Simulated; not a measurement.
# Abstraction of F: SiH(SiH3)F2 + C2H7Si → SiH(SiH3)F + C2H7FSi

Species: SiH(SiH3)F2, singlet; C2H7Si `CC[SiH2]`, doublet; SiH(SiH3)F, doublet; C2H7FSi `CC[SiH2]F`, singlet. A radical takes F: the energy is the difference in strength between two Si–F bonds in different surroundings.

Shapes, held fixed at every level: PBE0-D4/def2-TZVP. Flexible molecules stand in one conformer, not always the lowest. Programs: an electronic-structure code. The zero-point and thermal change to 298 K, harmonic and unscaled (PBE0-D4/def2-TZVP), is +1.1 kJ/mol.

| level | kind | ΔH(298 K) (kJ/mol) | less CCSD/def2-SVP |
| --- | --- | --- | --- |
| MP2/def2-TZVPP | perturbation theory | +7.4 | -0.6 |
| SPW92/def2-TZVPP | LDA | +4.5 | -3.5 |
| r2SCAN-D4/def2-TZVPP | meta-GGA | +4.9 | -3.1 |
| B3LYP-D4/def2-TZVPP | global hybrid | +3.0 | -5.0 |
| BHLYP-D4/def2-TZVPP | global hybrid | +3.5 | -4.5 |
| r2SCAN0-D4/def2-TZVPP | global hybrid | +5.3 | -2.7 |
| CCSD/def2-SVP | coupled cluster or CI | +8.0 | 0.0 |

The highest level, CCSD/def2-SVP, gives ΔH(298 K) = +8.0 kJ/mol; the levels span +3.0 to +8.0. The column of differences is taken from that level and isn't an error. No measured value is set beside it here. Open shells run unrestricted.

Cost: 32 timed runs behind this (inputs of 7 to 11 atoms) needed 1.4 s to 1.9 min of wall time each (median 5 s), on 2 threads of AMD EPYC 7R13 (where recorded), plus one NVIDIA H100 GPU for 3 of the runs. Some hosts and some GPUs were shared, and the program was a development build.
